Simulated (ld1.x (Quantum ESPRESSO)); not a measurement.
# Which change was made? (U, TM)

ld1.x (Quantum ESPRESSO) 7.5 input, shortened:

```
&input
   title='U', zed=92., rel=1, dft='PBE', iswitch=3,
   config='[Rn] 5f2 6d2 7s2 7p0'
 /
 &inputp
   pseudotype=2, tm=.true., lloc=0,
   nlcc=.false.
 /
4
6P  2  1   6.00   0.00  1.95  1.95  0.0
6D  3  2   2.00   0.00  3.60  3.60  0.0
5F  4  3   2.00   0.00  1.55  1.55  0.0
6S  1  0   2.00   0.00  1.50  1.50  0.0
 &test
   configts(1)='5f2 6s2 6p6 6d2 7s2 7p0'
 /
```

Occupied shells without a wave of their own: 7s. They enter only through the test configuration that unscreens the potential.

Cutoffs, loose and tight: the cutoffs (Ry, on a coarse ladder) from which the occupation-weighted sum of valence levels, in a spherical-Bessel basis at the reference potential, stays within 10 and 1 mRy of its value at 400 Ry. They do not see the model core or the augmentation charge, which bear on the density cutoff. Test errors are all-electron minus pseudo excitation energies from the reference, over the configurations 5f3 6s2 6p6 6d1 7s2 7p0; 5f3 6s2 6p6 6d1 7s1 7p0; 5f3 6s2 6p6 6d1 7s0 7p0; 5f3 6s2 6p6 6d1 7s1 7p1; 5f2 6s2 6p6 6d0 7s0 7p0; 5f3 6s2 6p6 6d1 7s0 7p2; 5f2 6s2 6p6 6d1 7s2 7p0; variants that change the core or the reference have their own tests. The largest error is taken over the tests solved by every variant that gives reliable tests at all, those not shown here included: 5f2 6s2 6p6 6d0 7s0 7p0; 5f2 6s2 6p6 6d1 7s2 7p0; 5f3 6s2 6p6 6d1 7s0 7p0; 5f3 6s2 6p6 6d1 7s0 7p2.

The base gives: outcome: generated; cutoff, loose: 100 Ry; cutoff, tight: 110 Ry; bound ghosts: none; largest test error (meV): -452.

Question: After one change the result is: outcome: generated; cutoff, loose: 80 Ry; cutoff, tight: 100 Ry; bound ghosts: none; largest test error (meV): -452. Which change was it?
A. wave 5f (bound): rc 1.55 bohr becomes 5f (bound): rc 1.84 bohr
B. core [Rn], valence charge 6; reference 5f3 6d2 7s1 7p0; waves now 7s (bound): rc 2.60 bohr; 7p (bound): rc 3.20 bohr; 6d (bound): rc 4.05 bohr; 5f (bound): rc 1.80 bohr; local potential all-electron potential smoothed inside 1.80 bohr (lloc = -2); core correction a·sin(br)/r model core, default radius (core density twice the valence density)
C. wave 6d (bound): rc 3.60 bohr becomes 6d (bound): rc 4.92 bohr
D. local potential the d channel

Answer: A. The others give: local potential the d channel → outcome: failed: run_pseudo: Errors in PS-KS equation | core [Rn], valence charge 6; reference 5f3 6d2 7s1 7p0; waves now 7s (bound): rc 2.60 bohr; 7p (bound): rc 3.20 bohr; 6d (bound): rc 4.05 bohr; 5f (bound): rc 1.80 bohr; local potential all-electron potential smoothed inside 1.80 bohr (lloc = -2); core correction a·sin(br)/r model core, default radius (core density twice the valence density) → outcome: generated; cutoff, loose: 90 Ry; cutoff, tight: 100 Ry; bound ghosts: s, p; largest test error (meV): -528 | wave 6d (bound): rc 3.60 bohr becomes 6d (bound): rc 4.92 bohr → outcome: generated; cutoff, loose: 100 Ry; cutoff, tight: 110 Ry; bound ghosts: none; largest test error (meV): -335.

Run times: 5 timed runs behind this (1 unconverged or failed) lasted 2.5 to 5.5 s of wall time each (median 4.1 s), on one thread (processor not recorded).
